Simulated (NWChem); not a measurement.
```json
[
 {"": "A", "SMILES": "[SiH3]O[SiH3]", "formula": "Si2H6O", "geometry optimised at": "PBE0/def2-SVP"},
 {"": "B", "SMILES": "N([SiH3])([SiH3])[SiH3]", "formula": "Si3NH9", "geometry optimised at": "PBE0/def2-SVP"},
 {"": "C", "SMILES": "[SiH2](F)F", "formula": "SiH2F2", "geometry optimised at": "PBE-D3(BJ)/def2-SVP"},
 {"": "D", "SMILES": "CC1=N[SiH2]O1", "formula": "C2H5NOSi", "geometry optimised at": "PBE-D3(BJ)/def2-SVP"}
]
```

Problem. Rank by static isotropic polarisability, lowest first, as NWChem gives it at PBE0/6-31+G*. Flexible species stand in one conformer each, which need not be the lowest.

Solution. C (22.8 bohr³), A (50.3 bohr³), D (54.2 bohr³), B (79.9 bohr³)
